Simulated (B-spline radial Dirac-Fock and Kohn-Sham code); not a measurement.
Rn⁶²⁺: scattering cross sections and density moments

System: the Rn⁶²⁺ ion in the configuration 1s2 2s2 2p6 3s2 3p6 3d6.

Calculated with a B-spline atomic structure program, using Dirac-Fock densities.

```
Sum of ⟨r⟩                          : 2.602 bohr
Sum of ⟨r²⟩                         : 0.4018 bohr²
Sum of ⟨1/r⟩                        : 539.02 per bohr
Langevin diamagnetic susceptibility : -0.318 × 10⁻⁶ cm³/mol
Lamb shielding (α²/3)Σ⟨1/r⟩         : 9568 ppm
```

Coherent scattering is the Thomson cross section weighted by f₀², without anomalous dispersion; incoherent scattering is Klein-Nishina weighted by S. The Lamb formula is the non-relativistic shielding expression. Electron correlation is left out. A dash stands where the photon energy is too low for the impulse approximation behind that column.

```tsv
hν (keV)	coherent (b)	incoherent (b)	incoherent per electron (b)
2	382.0	–	–
5	375.6	–	–
8.0478	364.1	–	–
20	287.2	–	–
30	216.3	–	–
100	47.92	7.273	0.303
500	3.058	6.421	0.268
1000	0.8204	4.908	0.204
```

Incoherent scattering overtakes coherent scattering between 100 and 500 keV.
